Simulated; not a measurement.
All-electron atom: Cm I in [Hg] 5f7 6p5 6d1 7s2 7p1 (not the ground configuration). All-electron calculation, scalar-relativistic Kohn-Sham, PBE, spin-polarised, spherical densities, finite nucleus; open shells are filled with parallel spins first (spin-orbit coupling, left out, can overturn this in heavy ions); Fermi nuclear charge, rms radius 5.8153 fm. Program: a radial shooting solver on a logarithmic mesh with Libxc functionals.

Normalised radial functions P(r) = r R(r), r in bohr:

```
   r/bohr * 5f down, o 7s up (the largest magnitude, 0.96, reaches the edge; | marks zero, & curves that meet)
 0.001949                             *o
 0.002706                             *o
 0.003757                             *o
 0.005257                             *o
 0.007298                             *o
  0.01013                             *o
  0.01406                             &
  0.01952                            o*
   0.0271                           o *
  0.03762                           o *
  0.05222                            o|*
   0.0725                             |o *
   0.1006                             |  o  *
   0.1397                             |o        *
   0.1939                          o  |             *
   0.2714                          o  |           *
   0.3767                             |  &
    0.523                *            |     o
    0.726    *                       o|
    1.008  *                 o        |
    1.399        *                o   |
    1.942                *            |       o
    2.696                       *     |                o
    3.743                           * |               o
    5.195                            *|        o
    7.212                             *  o
    10.01                             &
     13.9                             &
```

5f down (empty): eigenvalue -8.598 eV, 1 radial node at r = 0.400 bohr, <r> = 1.22 bohr, 90 % of the charge inside 1.96 bohr. 7s up: eigenvalue -6.766 eV, 6 radial nodes at r = 0.0142, 0.0590, 0.152, 0.331, 0.696, 1.58 bohr, <r> = 3.49 bohr, 90 % of the charge inside 5.06 bohr.

The run behind this took 0.59 s of wall time on one thread (processor not recorded).
